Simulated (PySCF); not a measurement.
# MP2, SCS-MP2 and SOS-MP2 from spin components

System: C3H10NSi, charge -1, singlet, geometry from GFN2-xTB (a state made from the parent by changing its charge). Level: PySCF with MP2/6-31G*. Sums are taken with unrounded values, so a last digit can differ.

PySCF was given this input:
```python
from pyscf import gto, scf, mp

mol = gto.M(
    atom='''
C     0.20000905    1.36379360   -1.24399285
Si   -0.16066030    0.04883476    0.14355533
C    -0.41341765   -1.57246960   -0.84302981
C     1.63251475   -0.14812354    0.87164720
N    -1.44931414    0.24570930    1.15638562
H    -0.69576575    1.53282157   -1.84011767
H     1.00130770    1.09022456   -1.93019099
H     0.46832763    2.32181289   -0.79776772
H    -0.47208684   -2.42236765   -0.16907322
H     0.39061130   -1.76539484   -1.55170445
H    -1.34479682   -1.53587133   -1.40064650
H     2.39661814   -0.39234712    0.13389127
H     1.94343759    0.77145747    1.36829830
H     1.64481175   -0.93408283    1.62559218
H    -1.45265851    1.07089290    1.74949751
''',
    basis='6-31g*',
    charge=-1,
    verbose=4,
)

mf = scf.RHF(mol)
mf.kernel()

pt = mp.MP2(mf)
pt.kernel()
print('E(MP2) = %.10f' % pt.e_tot)
```

It gave an SCF energy of -462.780821 Eh, a same-spin correlation energy of -0.158567 Eh and an opposite-spin one of -0.506551 Eh.

Q: Work out the MP2, SCS-MP2 (6/5 and 1/3) and SOS-MP2 (1.3 and 0) correlation and total energies.

A: MP2: -0.506551 + (-0.158567) = -0.665118 Eh, total -463.445939 Eh, as the program printed. SCS-MP2: 1.2 × (-0.506551) + (-0.158567)/3 = -0.660716 Eh, total -463.441537 Eh. SOS-MP2: 1.3 × (-0.506551) = -0.658516 Eh, total -463.439337 Eh. Opposite spins carry 76 % of the MP2 correlation; same-spin pairs are already kept apart by exchange.
